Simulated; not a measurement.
fac-CrBr3(py)3 (C₁₅H₁₅Br₃CrN₃), 37 atoms. Hardware: 2 threads of AMD EPYC 7R13 on a shared host and a share (18 GiB) of an NVIDIA H100 80GB HBM3.

Correlated methods freeze 50 core orbitals; core or outer-core shells of Cr, Br are correlated, in sets that lack core-valence functions. Single mean-field runs in def2-SVP, def2-TZVP are fitted with def2-universal-jkfit.

Problem. How many basis functions does each of these runs have, and roughly what does it cost? r2SCAN-D4/def2-TZVP, charge 0 doublet, energy, from earlier orbitals; r2SCANh-D4/def2-TZVP, charge 1 triplet at the geometry of the charge 0 quartet, energy, from earlier orbitals; RPA@PBE/def2-SVP, charge 0 quartet, energy, from earlier orbitals; PBE0-D4/def2-TZVP, charge -1 quintet at the geometry of the charge 0 quartet, energy; B3LYP-D4/def2-TZVP, charge -1 quintet at the geometry of the charge 0 quartet, energy, from earlier orbitals; B3LYP-D4/def2-TZVP, charge 0 doublet, energy, from earlier orbitals; PBE-D4/def2-TZVP, charge 0 doublet, energy, from earlier orbitals; MP2/def2-SVP, charge 0 quartet, energy, from earlier orbitals; PBE-D4/def2-TZVP, charge -1 triplet at the geometry of the charge 0 quartet, energy, from earlier orbitals; PBE0-D4/def2-TZVP, charge 1 quintet at the geometry of the charge 0 quartet, energy; PBE-D4/def2-SVP, charge 0 quartet, energy, from earlier orbitals; PBE with 35 % exact exchange/def2-SVP, charge 0 doublet, energy, from earlier orbitals.

Solution. Other jobs shared the machine, so times can vary by a factor of up to 3.

| run | functions | fitting or Cholesky vectors | wall time | peak host memory (GiB) |
| --- | --- | --- | --- | --- |
| PBE-D4/def2-SVP, charge 0 quartet, energy, from earlier orbitals | 454 | 2688 | 12 s | 1 |
| PBE-D4/def2-TZVP, charge -1 triplet at the geometry of the charge 0 quartet, energy, from earlier orbitals | 837 | 2688 | 21 s | 1.3 |
| MP2/def2-SVP, charge 0 quartet, energy, from earlier orbitals | 454 | 4659 | 23 s | 1.2 |
| PBE with 35 % exact exchange/def2-SVP, charge 0 doublet, energy, from earlier orbitals | 454 | 2688 | 24 s | 1 |
| RPA@PBE/def2-SVP, charge 0 quartet, energy, from earlier orbitals | 454 | 4659 | 24 s | 2.7 |
| PBE-D4/def2-TZVP, charge 0 doublet, energy, from earlier orbitals | 837 | 2688 | 36 s | 1.5 |
| B3LYP-D4/def2-TZVP, charge -1 quintet at the geometry of the charge 0 quartet, energy, from earlier orbitals | 837 | 2688 | 38 s | 1.5 |
| PBE0-D4/def2-TZVP, charge 1 quintet at the geometry of the charge 0 quartet, energy | 837 | 2688 | 41 s | 1.6 |
| PBE0-D4/def2-TZVP, charge -1 quintet at the geometry of the charge 0 quartet, energy | 837 | 2688 | 42 s | 1.5 |
| r2SCANh-D4/def2-TZVP, charge 1 triplet at the geometry of the charge 0 quartet, energy, from earlier orbitals | 837 | 2688 | 51 s | 1.7 |
| B3LYP-D4/def2-TZVP, charge 0 doublet, energy, from earlier orbitals | 837 | 2688 | 53 s | 1.5 |
| r2SCAN-D4/def2-TZVP, charge 0 doublet, energy, from earlier orbitals | 837 | 2688 | 57 s | 1.7 |
